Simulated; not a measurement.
`C=CCOC(F)(F)F` and `[F][SnH]([F])[O]C(F)(F)F` differ in one atom or group.

PBE0-D4/def2-TZVP geometries, multiplicity 1. Each molecule was computed in one conformer, which needn't be the lowest.

Elements past krypton have def2 core potentials.

| property | `C=CCOC(F)(F)F` |
| --- | --- |
| LUMO energy (PBE/def2-TZVPP) / eV | -1.40 |
| HOMO energy (PBE0/def2-TZVPP) / eV | -8.17 |
| LUMO energy (PBE0/def2-TZVPP) / eV | -0.35 |
| size of the dipole moment (PBE/def2-TZVPP) / D | 2.41 |
| size of the dipole moment (B3LYP/def2-TZVPP) / D | 2.56 |
| HOMO–LUMO gap (B3LYP/def2-TZVPP) / eV | 7.34 |

Task: Give the same properties after the change, and the shifts. (Best estimate.)

Result: Computed: 
| property | `[F][SnH]([F])[O]C(F)(F)F` | shift |
| --- | --- | --- |
| LUMO energy (PBE/def2-TZVPP) / eV | -3.26 | -1.86 |
| HOMO energy (PBE0/def2-TZVPP) / eV | -10.58 | -2.41 |
| LUMO energy (PBE0/def2-TZVPP) / eV | -2.26 | -1.91 |
| size of the dipole moment (PBE/def2-TZVPP) / D | 3.63 | 1.22 |
| size of the dipole moment (B3LYP/def2-TZVPP) / D | 3.85 | 1.29 |
| HOMO–LUMO gap (B3LYP/def2-TZVPP) / eV | 7.64 | 0.30 |

With PBE0 the HOMO falls by 2.41 eV and the LUMO falls by 1.91 eV, so the gap widens by about 0.50 eV. PBE moves the HOMO by -1.66 eV and ωB97M-V by -2.62 eV. Dipoles are sizes alone; their direction can turn.

B3LYP here is the variant with VWN-RPA as its local correlation; programs differ in this.

Positive LUMOs are unbound, so they and the gaps depend on the basis.

Wall-clock times of runs on species here (9 to 13 atoms): PBE0-D4/def2-TZVPP single point (2 runs), 2 to 3.7 s each; wB97M-V/def2-TZVPP single point (2 runs), 4.1 to 4.8 s each; PBE0-D4/def2-TZVP relaxation (2 runs), 31 to 89 s each. They ran on one NVIDIA H100 GPU, with 2 threads of AMD EPYC 7R13. The hosts and some GPUs were shared, and the program was a development build.
